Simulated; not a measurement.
`C[SiH](F)BS` + PH₃ → `C[SiH](F)P` + `BS` at 600 K and 1 bar (cleavage of the Si–B bond).

Computed with an electronic-structure code on PBE0-D4/def2-TZVP structures; ΔE is electronic, products minus reactants. CCSD(T)/CBS adds triple-zeta CCSD(T) − MP2 to the extrapolated MP2 energy (def2 sets, frozen cores). This one scheme is used for every species. Each species was taken in one conformer, which may not be the lowest.

```tsv
species	CCSD(T)/CBS energy (Eh)	H − E (kJ/mol)	S (J/(mol·K))
`C[SiH](F)BS`	-853.19639	254.9	473.1
PH₃	-342.72256	86.3	240.2
`C[SiH](F)P`	-771.55123	233.8	429.3
`BS`	-424.38198	108.7	286.1
```

H − E and S are ideal-gas, rigid-rotor, harmonic terms from PBE0-D4/def2-TZVP, for one conformer and one mirror image of each species. 1 Eh = 2625.50 kJ/mol, R = 8.31446 J/(mol·K).

Q: By hand: ΔE, ΔH, ΔS and ΔG.

A: ΔE = (-771.55123) + (-424.38198) − (-853.19639) − (-342.72256) = -0.01426 Eh = -37.4 kJ/mol. Δ(H − E) = 233.8 + 108.7 − 254.9 − 86.3 = 1.3, so ΔH = -36.1 kJ/mol. ΔS = 429.3 + 286.1 − 473.1 − 240.2 = 2.1 J/(mol·K). ΔG = -36.1 − 600 × (2.1)/1000 = -37.4 kJ/mol.

Q: By hand: the equilibrium constant, and the temperature at which ΔG would vanish if ΔH and ΔS stayed fixed.

A: log₁₀ K = −ΔG/(RT ln 10) = 3.3. ΔH and −TΔS have one sign here, so there is no such temperature. One of them is within its doubt of zero, so this could turn.

The number of gas molecules stays the same, so ΔS is small and ΔH decides. A doubt of 5 kJ/mol in ΔE shifts log₁₀ K by 0.4 here. Other conformers and mirror images would add mixing entropy, several J/(mol·K) or more a flexible species. Modes under 60 cm⁻¹, often nearly free rotors, make the harmonic entropy too high. These are equilibria of isolated gas molecules and say nothing of rates. Largest T1 diagnostic: 0.015 (customary marks: 0.02 for closed shells, 0.045 for open ones).

Wall times of runs on species here (4 to 11 atoms): PBE0-D4/def2-TZVP relaxation (4 runs), 2.5 to 58 s each; PBE0-D4/def2-TZVP vibrational analysis (4 runs), 8 s to 2.9 min each. They ran on 2 to 4 threads of various AMD EPYC, Arm Neoverse and Intel Xeon processors (where recorded). Some hosts were shared, and the program was a development build.
